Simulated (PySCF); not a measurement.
Compound: C3H7FOSi.
Z-matrix (Å and degrees, PBE0-D3(BJ)/def2-SVP geometry), rows numbered from 1:
```
O 
C   1  1.2099
Si  2  1.9455  1  118.22
C   2  1.5174  1  121.14  3  -177.58
C   4  1.5155  2  111.94  1   112.25
F   5  1.3782  4  110.03  2    59.91
H   3  1.4915  2  107.67  1   -82.13
H   3  1.4912  2  106.78  1    35.43
H   3  1.4920  2  112.52  1   156.22
H   4  1.1015  2  107.98  1    -8.49
H   4  1.1035  2  109.33  1  -126.94
H   5  1.1021  4  110.79  2   179.72
H   5  1.1031  4  110.86  2   -59.73
```

Computed, not measured: PySCF 2.14.0, PBE0-D3(BJ)/def2-SVP geometry optimisation, gas phase.

Take the most abundant isotopes and a rigid rotor. The values belong to one conformer with, in the numbering `[O:1]=[C:2]([SiH3:3])[CH2:4][CH2:5][F:6]`, O1–C2–C4–C5 112°, C2–C4–C5–F6 60°.

(1) Give the principal moments of inertia and the rotational constants in cm⁻¹.

(2) Classify the top.

(3) What does the inertial defect say?

(4) Give the other two planar moments, Paa and Pbb, and the rms extents of the mass along the axes.

(5) Give the coordinates in the principal-axis frame, origin at the centre of mass.

(6) List the rotational levels J(Ka,Kc) to J = 2 (K).

(7) Which types of transition are allowed, and where do some lines up to J = 3 fall?

Answers

(1) Ia = 143.78, Ib = 221.45, Ic = 331.65 u·Å²; 505379 MHz·u·Å²/I gives 3515, 2282 and 1524 MHz, that is A = 0.11724, B = 0.07612, C = 0.05083 cm⁻¹.

(2) An asymmetric top; Ray's κ = -0.238.

(3) Not planar: Δ = Ic − Ia − Ib = -33.58 u·Å². For a rigid frame Δ = −2 Σ m c², so Σ m c² = 16.79 u·Å² lies off the ab plane: 7.84 from hydrogen and 8.95 from heavier atoms. The atom farthest from that plane is 1.68 Å away.

(4) Paa = Σ m a² = (Ib + Ic − Ia)/2 = 204.66 and Pbb = Σ m b² = (Ia + Ic − Ib)/2 = 126.99 u·Å². With the mass M = 106.03 u, the rms extents √(P/M) along a, b and c are 1.39, 1.09, 0.40 Å.

(5) The sense of each axis is arbitrary; atoms in the order of the calculation.
```csv
atom,mass (u),a (Å),b (Å),c (Å)
O1,15.995,1.327,1.568,-0.403
C2,12.000,0.634,0.705,0.086
Si3,27.977,1.300,-1.123,0.083
C4,12.000,-0.743,1.024,0.638
C5,12.000,-1.845,0.392,-0.188
F6,18.998,-1.699,-0.978,-0.201
H7,1.008,1.009,-1.708,-1.258
H8,1.008,2.776,-1.043,0.282
H9,1.008,0.684,-1.957,1.155
H10,1.008,-0.863,2.119,0.639
H11,1.008,-0.815,0.654,1.675
H12,1.008,-2.835,0.632,0.232
H13,1.008,-1.810,0.752,-1.230
```

(6) Above 0(0,0), as E/k:
J = 1: 1(0,1) 0.183, 1(1,1) 0.242, 1(1,0) 0.278
J = 2: 2(0,2) 0.536, 2(1,2) 0.571, 2(1,1) 0.680, 2(2,1) 0.857, 2(2,0) 0.870
The levels of one J sum to (2J + 1)J(J + 1)(A + B + C)/3.

(7) The dipole components are |μa| = 2.09 D, |μb| = 0.27 D, |μc| = 0.96 D. Intensities carry the squares of the components, which stand as 1.00 : 0.02 : 0.21 (a : b : c). Some of the stronger lines:

| type | branch | J(Ka,Kc) | MHz | lower level (cm⁻¹) |
| --- | --- | --- | --- | --- |
| a | Q | 1(1,0) ← 1(1,1) | 758 | 0.168 |
| c | Q | 1(1,1) ← 1(0,1) | 1233 | 0.127 |
| c | Q | 3(2,2) ← 3(1,2) | 2760 | 0.885 |
| c | Q | 2(2,1) ← 2(1,1) | 3698 | 0.473 |
| a | R | 1(0,1) ← 0(0,0) | 3806 | 0.000 |
| c | R | 1(1,0) ← 0(0,0) | 5797 | 0.000 |
| a | R | 2(1,2) ← 1(1,1) | 6854 | 0.168 |
| a | R | 2(1,1) ← 1(1,0) | 8370 | 0.193 |
| c | R | 2(1,1) ← 1(0,1) | 10361 | 0.127 |
| a | R | 3(0,3) ← 2(0,2) | 10538 | 0.372 |
| a | R | 3(2,1) ← 2(2,0) | 12298 | 0.605 |
| c | R | 3(1,2) ← 2(0,2) | 15362 | 0.372 |
| c | R | 3(3,0) ← 2(2,0) | 19419 | 0.605 |

Stationary, but not proved a minimum. No vibrational averaging or centrifugal distortion is included, and the geometry carries the error of its method. A rigid rotor knows nothing of internal rotation, which can split or shift real lines.

Time and hardware: the PBE0-D3(BJ)/def2-SVP geometry optimisation behind this (13 atoms in its input) took 56 s of wall time on one thread of Arm Neoverse V1, with a peak memory of 0.51 GiB. The host was shared with other jobs.
